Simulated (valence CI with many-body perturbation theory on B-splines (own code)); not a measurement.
# Rn⁷¹⁺: calculated level list

Level of theory: configuration interaction combined with many-body perturbation theory (CI+MBPT): five valence electrons over a frozen Dirac-Fock core [Ne], a basis of 11 s, 11 p, 10 d, 8 f, 5 g, 2 h functions for each j, with the one-electron correlation potential Σ1 (screened to all orders), the two-electron term Σ2, the three-electron term Σ3, Breit, model QED; selected single and double excitations, second order for the rest, scaled by the run's own slope (own B-spline code, finite nucleus).

The last digits are not significant, and no measured levels were compared; by estimate large intervals hold to a few tenths of a per cent, small ones and those within an open d or f shell to about a per cent. Among the levels kept, up to 3200 cm⁻¹ of a level comes from second order outside the variational space, and about a tenth of that is noise between levels of different J, which matters for small intervals.

Levels 136 to 171 of 171, with energies above the lowest level, (3s^2 3p1/2^2 3p3/2) J=3/2. "Leading %" is the weight of the configuration and term that name the level; weights of strongly mixed levels are sums over their largest components and can fall short. In the jj column 3d3/2^4 stands for four electrons in 3d with j = 3/2.

```csv
No.,Configuration,Term,J,E (× 10³ cm⁻¹),Leading %,Second component,Leading jj,g
136,3s 3p3 3d,2D°,3/2,17760,27,17 % 3s 3p3 3d 2P°,3s 3p1/2 3p3/2^2 3d5/2 (76 %),1.197
137,3s 3p2 3d2,6F,1/2,17783,45,26 % 3s 3p2 3d2 4D,3s 3p1/2 3p3/2 3d3/2^2 (86 %),0.126
138,3s 3p2 3d2,6G,5/2,17806,20,9 % 3s 3p2 3d2 4F,3s 3p1/2 3p3/2 3d3/2^2 (77 %),1.029
139,3s2 3p 3d2,4G°,9/2,17829,48,17 % 3s 3p3 3d 2G°,3s^2 3p3/2 3d3/2 3d5/2 (74 %),1.155
140,3s2 3p 3d2,2H°,11/2,17876,68,30 % 3s2 3p 3d2 4G°,3s^2 3p3/2 3d3/2 3d5/2 (96 %),1.131
141,3s2 3p 3d2,4F°,7/2,17900,28,16 % 3s2 3p 3d2 4D°,3s^2 3p3/2 3d3/2 3d5/2 (71 %),1.206
142,3s 3p2 3d2,6G,7/2,17940,16,12 % 3s 3p2 3d2 4F,3s 3p1/2 3p3/2 3d3/2^2 (75 %),1.050
143,3s 3p2 3d2,6F,3/2,17955,17,13 % 3p4 3d 4D,3s 3p1/2 3p3/2 3d3/2^2 (56 %),0.979
144,3s2 3p 3d2,4D°,5/2,17961,41,28 % 3s2 3p 3d2 4P°,3s^2 3p3/2 3d3/2 3d5/2 (83 %),1.363
145,3s2 3p 3d2,2G°,7/2,17966,39,20 % 3s2 3p 3d2 4D°,3s^2 3p3/2 3d3/2 3d5/2 (93 %),1.091
146,3s2 3p 3d2,2F°,5/2,17973,21,16 % 3s2 3p 3d2 4P°,3s^2 3p3/2 3d3/2 3d5/2 (80 %),1.110
147,3p4 3d,2F,7/2,17978,18,17 % 3p4 3d 2G,3p1/2^2 3p3/2^2 3d3/2 (55 %),1.074
148,3s2 3p 3d2,4D°,3/2,17988,31,23 % 3s2 3p 3d2 2D°,3s^2 3p3/2 3d3/2 3d5/2 (75 %),1.106
149,3p4 3d,4P,1/2,17991,34,14 % 3p4 3d 2P,3p1/2^2 3p3/2^2 3d3/2 (65 %),1.322
150,3p4 3d,4D,5/2,18026,22,14 % 3p4 3d 2F,3p1/2^2 3p3/2^2 3d3/2 (63 %),1.082
151,3s2 3p 3d2,2S°,1/2,18040,26,19 % 3s2 3p 3d2 4P°,3s^2 3p3/2 3d3/2 3d5/2 (67 %),1.582
152,3s 3p2 3d2,2G,9/2,18077,26,17 % 3s 3p2 3d2 4H,3s 3p1/2 3p3/2 3d3/2^2 (97 %),1.104
153,3p4 3d,2D,3/2,18136,38,12 % 3p4 3d 4F,3p1/2^2 3p3/2^2 3d3/2 (61 %),0.890
154,3s2 3p 3d2,2G°,7/2,18140,34,14 % 3s2 3p 3d2 4F°,3s^2 3p3/2 3d3/2 3d5/2 (84 %),1.109
155,3s2 3p 3d2,2G°,9/2,18186,67,16 % 3s2 3p 3d2 2H°,3s^2 3p3/2 3d3/2 3d5/2 (89 %),1.076
156,3s2 3p 3d2,4D°,5/2,18198,27,22 % 3s2 3p 3d2 2D°,3s^2 3p3/2 3d3/2 3d5/2 (76 %),1.181
157,3s2 3p 3d2,2D°,3/2,18236,51,12 % 3s2 3p 3d2 4F°,3s^2 3p3/2 3d3/2 3d5/2 (89 %),0.940
158,3s2 3p 3d2,4S°,3/2,18267,28,12 % 3s2 3p 3d2 2P°,3s^2 3p3/2 3d3/2 3d5/2 (72 %),1.375
159,3s 3p2 3d2,4F,3/2,18300,23,11 % 3s 3p2 3d2 4P,3s 3p1/2 3p3/2 3d3/2^2 (87 %),1.120
160,3s2 3p 3d2,2F°,5/2,18314,65,13 % 3s2 3p 3d2 2D°,3s^2 3p3/2 3d3/2 3d5/2 (87 %),0.930
161,3s2 3p 3d2,2P°,1/2,18317,72,17 % 3s2 3p 3d2 4D°,3s^2 3p3/2 3d3/2 3d5/2 (93 %),0.642
162,3s 3p2 3d2,4G,5/2,18323,26,18 % 3s 3p2 3d2 2F,3s 3p1/2 3p3/2 3d3/2^2 (97 %),0.971
163,3s 3p2 3d2,4P,3/2,18342,12,11 % 3p4 3d 2D,3s 3p1/2 3p3/2 3d3/2^2 (68 %),1.301
164,3s 3p2 3d2,2G,7/2,18377,28,27 % 3s 3p2 3d2 4H,3s 3p1/2 3p3/2 3d3/2^2 (96 %),0.934
165,3s 3p2 3d2,4G,5/2,18389,22,14 % 3s 3p2 3d2 6D,3s 3p1/2 3p3/2 3d3/2^2 (95 %),1.116
166,3s 3p2 3d2,4D,3/2,18399,25,18 % 3s 3p2 3d2 6D,3s 3p1/2 3p3/2 3d3/2^2 (94 %),1.231
167,3s 3p2 3d2,4P,1/2,18444,33,25 % 3s 3p2 3d2 6D,3s 3p1/2 3p3/2 3d3/2^2 (86 %),1.986
168,3s 3p2 3d2,4D,7/2,18463,11,10 % 3s 3p2 3d2 4F,3s 3p1/2 3p3/2 3d3/2^2 (80 %),1.186
169,3s 3p2 3d2,2D,5/2,18472,23,19 % 3s 3p2 3d2 4P,3s 3p1/2 3p3/2 3d3/2^2 (95 %),1.339
170,3s 3p2 3d2,2D,3/2,18648,12,9 % 3s2 3d3 2D,3s 3p1/2 3p3/2 3d3/2^2 (66 %),0.931
171,3s 3p2 3d2,2P,1/2,18683,34,30 % 3s 3p2 3d2 4D,3s 3p1/2 3p3/2 3d3/2^2 (95 %),1.109
```

Where two levels of one J and parity lie close, their mixing, g and order are uncertain.

Cost: the run behind this took 2.7 min of wall time on one thread of Arm Neoverse V2. The host was shared, so the time is rough.
